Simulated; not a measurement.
Results of a calculation; reference values are marked as such.
Problem. Valence configurations of Np IV (all share [Rn]). Code: a radial shooting solver on a logarithmic mesh with Libxc functionals. Model: scalar-relativistic Kohn-Sham, r2SCAN, spin-polarised, spherical densities, finite nucleus; open shells are filled with parallel spins first (spin-orbit coupling, left out, can overturn this in heavy ions); meta-GGA in the generalised Kohn-Sham scheme; Fermi nuclear charge, rms radius 5.7436 fm. Order these by energy: 5f3.5 7s0.5; 5f2 6d1 7s0.5 7p0.5; 5f3 7p1; 5f2 6d0.5 7s1.5; 5f3.5 7p0.5; 5f4; 5f3 6d1; 5f2 7s2; 5f2 6d1 7p1; 5f2 7s1.5 7p0.5.

Solution. From the lowest, in eV above it: 5f4 0.000; 5f3.5 7s0.5 3.497; 5f3 6d1 6.346; 5f3.5 7p0.5 6.553; 5f3 7p1 14.047; 5f2 6d0.5 7s1.5 18.613; 5f2 7s2 20.073; 5f2 6d1 7s0.5 7p0.5 20.075; 5f2 7s1.5 7p0.5 23.192; 5f2 6d1 7p1 23.487. NIST lists [Rn] 5f4 as the ground configuration; this level of theory agrees among the configurations tried. The energies are those of spherical high-spin densities, not of single terms.

Run times: 10 timed runs behind this took 0.38 to 0.42 s of wall time each (median 0.4 s), on one thread of Arm Neoverse N1. The hosts were shared with other jobs, which can slow a run.
